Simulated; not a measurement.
All-electron atom: Pa40+ in [Kr] 4d10 4f5.

Calculated with a radial shooting solver on a logarithmic mesh with Libxc functionals: scalar-relativistic Kohn-Sham, PBE, spin-polarised, spherical densities, finite nucleus; open shells are filled with parallel spins first (spin-orbit coupling, left out, can overturn this in heavy ions); Fermi nuclear charge, rms radius 5.6995 fm.

Energy parts (Ry):
total: -52515.3414
kinetic: 61704.6739
electron-nucleus: -126557.1234
Hartree: 13132.3200
exchange-correlation: -795.2119

Orbitals (lengths in bohr, moments of r in powers of bohr; r(90%) holds 90 % of the orbital's charge):
orbital  occ.  eigenvalue (Ry)  r(90%)      <r>       <r^4>      <r^2>
1s down     1        -8415.310  0.0257  0.01388   2.077e-07  0.0002701
1s up       1        -8415.309  0.0257  0.01388   2.077e-07  0.0002701
2s up       1        -1662.837  0.0910  0.05827  0.00002859   0.004040
2s down     1        -1662.816  0.0910  0.05827  0.00002858   0.004040
2p up       3        -1407.071  0.0885  0.05412  0.00002572   0.003590
2p down     3        -1407.052  0.0885  0.05412  0.00002571   0.003590
3s up       1        -505.0835   0.220   0.1498   0.0009911    0.02568
3s down     1        -504.4967   0.220   0.1497   0.0009881    0.02564
3p up       3        -433.6501   0.229   0.1535    0.001162    0.02732
3p down     3        -433.0312   0.229   0.1533    0.001158    0.02727
3d up       5        -370.9061   0.215   0.1394   0.0008877    0.02267
3d down     5        -370.4303   0.215   0.1392   0.0008830    0.02261
4s up       1        -205.5382   0.444   0.3128     0.01702     0.1101
4s down     1        -204.7209   0.445   0.3131     0.01710     0.1104
4p up       3        -180.7426   0.474   0.3310     0.02189     0.1241
4p down     3        -179.9873   0.475   0.3315     0.02201     0.1244
4d up       5        -156.2865   0.489   0.3344     0.02421     0.1280
4d down     5        -155.5314   0.490   0.3351     0.02440     0.1285
4f up       5        -132.1271   0.470   0.3137     0.02013     0.1121
4f down     0        -131.2274   0.472   0.3146     0.02042     0.1128

The highest occupied level is 4f up at -1797.7 eV. The spin density at the nucleus is -88.1 e/bohr^3 (1s 0.2, 2s -20.7, 3s -199.3, 4s 131.6). The density falls to 0.001 e/bohr^3 at r = 0.98 bohr. Summed over all electrons, <r^2> = 3.280 bohr^2, which gives a Langevin (diamagnetic) susceptibility term of -2.6 x 10^-6 cm^3/mol. For comparison, the ionisation energy in NIST's Atomic Spectra Database is 1830 eV (theoretical). In exact Kohn-Sham theory the highest level is minus the ionisation energy, but local and semilocal functionals leave it too shallow, through self-interaction and a potential that decays too fast; potentials with the right tail come closer. Spin moment in Bohr magnetons: 5. The electron density at the nucleus is 6.29e+06 e/bohr^3 (large components only).

The calculation behind this needed 0.21 s of wall time on one thread (processor not recorded).
